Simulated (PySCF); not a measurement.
**Zero-point energy and free energy from harmonic frequencies**

System: acetylene (C$_{2}$H$_{2}$), singlet, at the geometry optimised at the base level. Level: PBE0/6-31G, frequencies run with PySCF. Sums are taken with unrounded values, so a last digit can differ.

Electronic energy -77.207647 Eh; harmonic frequencies (cm⁻¹, unscaled): 692, 692, 796, 796, 2083, 3469, 3580. At 298.15 K and 1 atm the ideal-gas enthalpy is -77.176363 Eh and the entropy 47.66 cal/(mol K).

### Question
Work out the zero-point energy, the thermal part of the enthalpy and the Gibbs energy.

### Answer
The frequencies add up to 12109 cm⁻¹; half of that over 219474.6 cm⁻¹/Eh is 0.02759 Eh = 17.31 kcal/mol (the program: 17.31). H - E - ZPE = 2.32 kcal/mol comes from translation, rotation, pV and thermally filled vibrations (RT = 0.592 kcal/mol). TS = 298.15 × 47.66/1000 = 14.21 kcal/mol = 0.02264 Eh, so G = H - TS = -77.19901 Eh.
